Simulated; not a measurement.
Results of a calculation; reference values are marked as such.
Species: Eu4+. Configuration: [Xe] 4f5 (the NIST ground configuration). Level of theory: Dirac Kohn-Sham, BLYP, spin-unpolarised, spherical densities, point nucleus; open shells fill j = l - 1/2 first (a radial shooting solver on a logarithmic mesh with Libxc functionals).

Normalised radial functions P(r) = r R(r) (large component), r in bohr:

| r | 4d3/2 | 5s1/2 | 4f7/2 |
|---|---|---|---|
| 0.001208 | 0.0000 | 0.0510 | 0.0000 |
| 0.001585 | 0.0001 | 0.0632 | 0.0000 |
| 0.002097 | 0.0001 | 0.0781 | 0.0000 |
| 0.002775 | 0.0002 | 0.0954 | 0.0000 |
| 0.003642 | 0.0004 | 0.1139 | 0.0000 |
| 0.004819 | 0.0008 | 0.1337 | 0.0000 |
| 0.006326 | 0.0016 | 0.1513 | 0.0000 |
| 0.00837 | 0.0033 | 0.1639 | 0.0000 |
| 0.01099 | 0.0066 | 0.1653 | 0.0000 |
| 0.01454 | 0.0135 | 0.1476 | 0.0001 |
| 0.01923 | 0.0271 | 0.1022 | 0.0003 |
| 0.02525 | 0.0523 | 0.0262 | 0.0008 |
| 0.0334 | 0.0996 | -0.0806 | 0.0022 |
| 0.04384 | 0.1780 | -0.1901 | 0.0056 |
| 0.05801 | 0.3043 | -0.2616 | 0.0142 |
| 0.07614 | 0.4727 | -0.2313 | 0.0330 |
| 0.1007 | 0.6637 | -0.0597 | 0.0739 |
| 0.1333 | 0.7900 | 0.2033 | 0.1534 |
| 0.175 | 0.7238 | 0.3792 | 0.2859 |
| 0.2315 | 0.3454 | 0.2725 | 0.4883 |
| 0.3039 | -0.3001 | -0.1270 | 0.7305 |
| 0.4021 | -1.0021 | -0.5224 | 0.9656 |
| 0.5278 | -1.3733 | -0.4663 | 1.0958 |
| 0.6983 | -1.2560 | 0.1200 | 1.0667 |
| 0.9239 | -0.8103 | 0.7922 | 0.8891 |
| 1.213 | -0.3777 | 1.0414 | 0.6429 |
| 1.605 | -0.1159 | 0.8058 | 0.3888 |
| 2.106 | -0.0230 | 0.4047 | 0.1948 |
| 2.787 | -0.0023 | 0.1230 | 0.0731 |
| 3.658 | -0.0001 | 0.0220 | 0.0197 |
| 4.84 | 0.0000 | 0.0017 | 0.0030 |

4d3/2: eigenvalue -189.79 eV, 1 radial node at r = 0.270 bohr, <r> = 0.642 bohr, 90 % of the charge inside 0.963 bohr. 5s1/2: eigenvalue -88.753 eV, 4 radial nodes at r = 0.0272, 0.108, 0.282, 0.667 bohr, <r> = 1.32 bohr, 90 % of the charge inside 1.88 bohr. 4f7/2 (empty): eigenvalue -52.020 eV, 0 radial nodes, <r> = 0.828 bohr, 90 % of the charge inside 1.38 bohr.

The calculation behind this took 0.14 s of wall time on one thread (processor not recorded).
